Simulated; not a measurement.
A set of 12 reactions (redistribution), with CCSD(T)/CBS values in kJ/mol:

| reaction | ΔE |
| --- | --- |
| `N[Si](O)(F)Cl` + `C[CH2][Mg][Br]` → `CC[Si](N)(O)Cl` + `[F][Mg][Br]` | -51.3 |
| `[SiH3]N[AsH2]` + `OC[SiH2][SiH2]O` → `OC[SiH2][AsH2]` + `O[SiH2]N[SiH3]` | -152.6 |
| `CB([SiH3])CF` + `[CH3][GaH][Cl]` → `[CH3][GaH][SiH3]` + `CB(Cl)CF` | 2.9 |
| `COBC=O` + `C=C(Cl)[SeH]` → `C=C(Cl)BOC` + `O=C[SeH]` | -73.3 |
| `B[SiH](F)F` + `O[SiH](O)S[SiH2]Cl` → `B[SiH](O)F` + `O[SiH](F)S[SiH2]Cl` | -0.4 |
| `CBC(C)=O` + `[F][SnH3]` → `CBF` + `C[C](=O)[SnH3]` | -71.2 |
| `OB[SiH2][SiH2]F` + `O[SiH](F)F` → `F[SiH2][SiH2]F` + `OB[SiH](O)F` | 67.0 |
| `C[CH2][Sn][NH2]` + `[OH][InH][Cl]` → `C[CH2][Sn][Cl]` + `[NH2][InH][OH]` | 17.6 |
| `N[BH][GeH]([OH])[F]` + `FCS[SiH3]` → `[OH][GeH]([F])[S][SiH3]` + `NBCF` | -105.9 |
| `[CH3][Cd][Cl]` + `NB(N)N` → `[NH2][Cd][Cl]` + `CB(N)N` | 67.9 |
| `FB(F)S` + `BOB1CO1` → `BOB(F)S` + `FB1CO1` | 6.8 |
| `COBBr` + `SCBCl` → `COBCS` + `ClBBr` | -0.2 |

Calculated with an electronic-structure code (gas phase, PBE0-D4/def2-TZVP geometries, no zero-point term in ΔE). CCSD(T)/CBS is the MP2 limit (def2-TZVPP, def2-QZVPP) plus CCSD(T) − MP2 in def2-TZVPP, frozen cores. This one scheme is used for every species. Functionals use def2-TZVPP. B3LYP here is the variant with VWN-RPA as its local correlation; programs differ in this. def2 core potentials past Kr. For As, Br, Cd, Ga, Ge, In, Mg, Se, Sn outer-core shells are correlated without core-valence functions, which leaves a few kJ/mol of doubt a bond. Scalar relativity is left out up to krypton. One conformer a species, not always the lowest.

(1) Give the mean, mean absolute and largest difference (level minus CCSD(T)/CBS, kJ/mol) for: PBE-D4, r2SCAN-D4, PBE0-D4, ωB97X-V, ωB97M-V, B2PLYP, PBE, r2SCAN, B3LYP, SCS-MP2/def2-TZVPP, HF/def2-QZVPP, HF/CBS(def2), MP2/CBS(def2), CCSD/CBS(def2). (Best estimate.)

The largest T1 diagnostic in the set is 0.017, for `CBC(C)=O` (customary mark 0.02).

CCSD(T)/CBS is a level of theory with its own doubt, and the functionals carry their triple-zeta basis error, so these figures describe this set and don't rank the functionals.

## Answers

(1) The calculation gave: 
| level | mean | mean absolute | largest |
| --- | --- | --- | --- |
| PBE-D4 | -0.7 | 6.0 | -17.2 |
| r2SCAN-D4 | -0.8 | 4.3 | -20.6 |
| PBE0-D4 | -0.3 | 3.2 | -11.2 |
| ωB97X-V | 0.8 | 3.2 | 8.9 |
| ωB97M-V | -0.1 | 1.7 | 3.3 |
| B2PLYP | 0.0 | 2.3 | -7.5 |
| PBE | 0.1 | 5.6 | -17.1 |
| r2SCAN | -0.6 | 4.0 | -20.2 |
| B3LYP | 0.5 | 3.9 | -11.1 |
| SCS-MP2/def2-TZVPP | 0.0 | 2.2 | -4.6 |
| HF/def2-QZVPP | 2.2 | 7.7 | -16.7 |
| HF/CBS(def2) | 2.2 | 7.7 | -16.8 |
| MP2/CBS(def2) | -1.7 | 2.5 | -8.5 |
| CCSD/CBS(def2) | 0.3 | 1.5 | -3.3 |

Wall times of runs on species here (3 to 14 atoms): PBE-D4/def2-TZVPP single point (48 runs), 0.9 to 9.5 s each on 2 to 4 threads, plus one NVIDIA H100 GPU for one of the runs; CCSD(T)/def2-QZVPP single point (7 runs), 3.7 to 22 s each on one NVIDIA H100 GPU, with 2 threads; MP2/def2-QZVPP single point (41 runs), 3.6 to 36 s each on 2 to 4 threads, plus one NVIDIA H100 GPU for 3 of the runs; PBE0-D4/def2-TZVP vibrational analysis (36 runs), 21 s to 3.7 min each on 2 to 4 threads, plus one NVIDIA H100 GPU for 2 of the runs. They ran on various AMD EPYC, Arm Neoverse and Intel Xeon processors (where recorded). Some hosts and some GPUs were shared with other jobs. The program was a development build.
